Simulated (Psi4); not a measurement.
Input for Psi4:
```
memory 2 GB

molecule mol {
0 2
C    -0.004950   -0.005289    0.303986
Cl    0.004903    3.357212   -0.317231
Cl    1.451799   -0.836933   -0.026704
Cl   -1.450028   -0.837161   -0.073962
}

set {
  basis 6-311g**
  reference uks
}

energy('svwn')
print_variables()
```

**Question.** What does this run give for the total energy, nuclear repulsion energy, number of basis functions, <S^2>, dipole moment?

**Answer.** 
```
Property                            Value
-------------------------  --------------
total energy               -38502.4677 eV
nuclear repulsion energy      200.4131 Eh
number of basis functions              96
<S^2>                               0.759
dipole moment                      6.05 D
```

This is the CCl3 radical with one C–Cl bond stretched to twice its length, not its equilibrium structure. The large dipole belongs to this stretched geometry, where a local functional such as SVWN tends to overdo charge transfer between the fragments. These values belong to the state on which the SCF converged, which isn't shown to be the lowest.
